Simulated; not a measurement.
Harmonic frequencies (cm⁻¹) at PBE0-D4/def2-TZVP from the program: 293, 439, 456, 462, 661, 692, 902, 953, 1402, 2086, 3132, 3222.

Problem. Which molecule is it?
A. `[OH][Al]([F])[ZnH]`
B. `[CH2]1[GaH][Se]1`
C. `[SiH3]NC(Cl)=[Se]`
D. `OC1=CCO1`

Solution. B.

Wall times of runs on species here: PBE0-D4/def2-TZVP vibrational analysis (4 runs), 74 s to 3.8 min each. They ran on 2 to 4 threads of various AMD EPYC, Arm Neoverse and Intel Xeon processors (where recorded). Some shared hosts; development build.
